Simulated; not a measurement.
Ideal-gas functions of `O=[C](S)[AlH][OH]` at 400 K and 1 bar, from a frequency run at PBE0-D4/def2-TZVP.

Molar mass 106.08 g/mol, point group C1 (symmetry number 1), electronic degeneracy 1, moments of inertia 107.118, 252.146, 350.88 u Å². Harmonic wavenumbers (cm⁻¹, unscaled): 47, 84, 196, 294, 326, 356, 426, 440, 521, 563, 650, 763, 875, 971, 1740, 1992, 2705, 3973.

Use S(trans) = R[1.5 ln M + 2.5 ln T − 1.1517]; rotational temperatures θ = 24.2544 K / I; S(rot) = R[ln(√π/σ · √(T³/θAθBθC)) + 1.5]; for each mode x = 1.438777 ν̃/T, S = R[x/(eˣ − 1) − ln(1 − e⁻ˣ)] and H = RT x/(eˣ − 1); 1 cm⁻¹ = 0.0119627 kJ/mol; R = 8.31446 J/(mol·K).

Task: By hand: the entropy, in J/(mol·K).

Result: Translation 173.1. Rotation: θ = 0.2264, 0.0962, 0.0691 K, giving 119.0. Vibration, mode by mode: 23.10, 18.30, 11.39, 8.23, 7.45, 6.80, 5.53, 5.31, 4.21, 3.74, 2.92, 2.12, 1.54, 1.17, 0.12, 0.05, 0.01, 0.00, in all 102.0. Electronic 0.0. Sum 394.1 J/(mol·K).

Task: By hand: H − E and G − E in kJ/mol, counted from the electronic energy.

Result: Zero-point energy ½ × 16922 × 0.0119627 = 101.2; thermal vibration 20.7; translation, rotation and pV give 4 RT = 13.3. H − E = 135.2 kJ/mol, and G − E = 135.2 − 400 × 394.1/1000 = -22.4 kJ/mol.

Vibration gives 26 % of the entropy, 41.4 J/(mol·K) of it from the modes under 150 cm⁻¹: soft modes count most, and the harmonic formula is weakest for them. The sum counts one conformer and one mirror image; others add a mixing term.

Wall times of runs on this molecule (8 atoms): PBE0-D4/def2-TZVP relaxation, 48 s; PBE0-D4/def2-TZVP vibrational analysis, 2.7 min. They ran on 2 threads of Arm Neoverse V1. The hosts were shared, and the program was a development build.
